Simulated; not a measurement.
All-electron atom: Fr62+ in [Ar] 3d7.

Method: non-relativistic Kohn-Sham, LB94 model potential, spin-polarised, spherical densities, point nucleus; open shells are filled with parallel spins first (spin-orbit coupling, left out, can overturn this in heavy ions); relativity is left out, which matters for an element this heavy; computed with a radial shooting solver on a logarithmic mesh with Libxc functionals.

Energy parts (hartree):
| part | energy |
|---|---|
| kinetic | 18897.6465 |
| electron-nucleus | -40192.4934 |
| Hartree | 2648.4039 |
(The LB94 potential has no energy functional, so no total or exchange-correlation energy is given.)

Orbitals (lengths in bohr, moments of r in powers of bohr; r(90%) holds 90 % of the orbital's charge):
orbital,occ.,eigenvalue (hartree),r(90%)
1s down,1,-3445.624,0.0309
1s up,1,-3445.599,0.0309
2s up,1,-712.5608,0.111
2s down,1,-712.4225,0.111
2p up,3,-694.2923,0.0985
2p down,3,-694.2514,0.0984
3s up,1,-274.4267,0.254
3s down,1,-273.7982,0.254
3p up,3,-266.2233,0.245
3p down,3,-265.5482,0.246
3d up,5,-251.7762,0.219
3d down,2,-251.0947,0.219

The highest occupied level is 3d down at -6832.6 eV. The electron density at the nucleus is 4.724e+05 e/bohr^3. Summed over all electrons, <r^2> = 0.4669 bohr^2, which gives a Langevin (diamagnetic) susceptibility term of -0.37 x 10^-6 cm^3/mol.

Cost: the calculation behind this took 0.13 s of wall time on one thread (processor not recorded).
